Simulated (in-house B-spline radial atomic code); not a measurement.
Settings and results of a run for Rn⁸⁺. Level of theory: scalar-relativistic (X2C) B97-1, spin-polarised, spherical fractional occupations, Fermi nucleus of rms radius 5.6915 fm; calculated with a B-spline radial code for spherical atoms.

Command:
```bash
python run_scf.py task.json out
```
Settings (nuclear radius in fm, mass in u):
```
Z                86
configuration    [Xe] 4f14 5d10
hamiltonian      x2c
method           b97_1
spin_polarised   True
nucleus          fermi
rms_radius       5.6915
atomic_mass      222.01758
speed_of_light   137.035999084
```

Output (hartree, bohr):
```
 radial grid: 66 intervals, B-splines of order 8, outer radius 16.6667 bohr

 iter        energy (Eh)    residual
    1      -23535.792368    1.05e+00
    2      -23544.534917    4.08e-01
    3      -23547.445177    1.00e-01
    4      -23547.569625    3.27e-02
    5      -23547.584248    1.12e-02
    6      -23547.585845    9.87e-04
    7      -23547.585860    4.66e-04
    8      -23547.585864    7.95e-06
    9      -23547.585864    7.62e-07

 total energy                    -23547.58586
 kinetic                           27931.8076
 electron-nucleus                 -59745.3416
 Hartree                            8692.6210
 exact exchange                      -88.3170
 exchange-correlation               -338.3558

 orbital      occ     eigenvalue          <r>       <r^2>       <1/r>       r_max
 1s up      1.000     -3617.4347    0.0141434 0.000285805     123.877    0.008086
 1s down    1.000     -3617.4347    0.0141434 0.000285805     123.877    0.008086
 2s up      1.000      -663.0712    0.0622998  0.00466738     29.3708     0.05321
 2s down    1.000      -663.0712    0.0622998  0.00466738     29.3708     0.05321
 2p up      3.000      -566.4062    0.0572586    0.004031     22.6449     0.04413
 2p down    3.000      -566.4062    0.0572586    0.004031     22.6449     0.04413
 3s up      1.000      -166.1499     0.162518   0.0303729      10.459      0.1509
 3s down    1.000      -166.1499     0.162518   0.0303729      10.459      0.1509
 3p up      3.000      -138.5835     0.164905   0.0316626     8.70092      0.1515
 3p down    3.000      -138.5835     0.164905   0.0316626     8.70092      0.1515
 3d up      5.000      -110.5754     0.150534   0.0265161     7.96053      0.1238
 3d down    5.000      -110.5754     0.150534   0.0265161     7.96053      0.1238
 4s up      1.000       -42.8238     0.356572    0.143651      4.3802      0.3381
 4s down    1.000       -42.8238     0.356572    0.143651      4.3802      0.3381
 4p up      3.000       -33.7060      0.38018    0.164346     3.74415       0.357
 4p down    3.000       -33.7060      0.38018    0.164346     3.74415       0.357
 4d up      5.000       -23.2331     0.398481    0.183079     3.33022      0.3626
 4d down    5.000       -23.2331     0.398481    0.183079     3.33022      0.3626
 5s up      1.000       -11.3634      0.76916    0.661425     1.84949      0.7211
 5s down    1.000       -11.3634      0.76916    0.661425     1.84949      0.7211
 5p up      3.000        -8.6464     0.862557    0.834709     1.56761       0.798
 5p down    3.000        -8.6464     0.862557    0.834709     1.56761       0.798
 4f up      7.000       -12.0056     0.406584    0.195572      2.9535      0.3207
 4f down    7.000       -12.0056     0.406584    0.195572      2.9535      0.3207
 5d up      5.000        -5.4733      1.03682     1.21744     1.26296      0.9269
 5d down    5.000        -5.4733      1.03682     1.21744     1.26296      0.9269
```


One-electron X2C: radii and densities carry no picture-change correction, so inner-shell <1/r> comes out high (for 1s by about 2 % at Z = 33, 5 % at 54, 10 % at 75, 30 % at 118) and <r> low.

The calculation behind this took 0.33 s on one thread (processor not recorded).
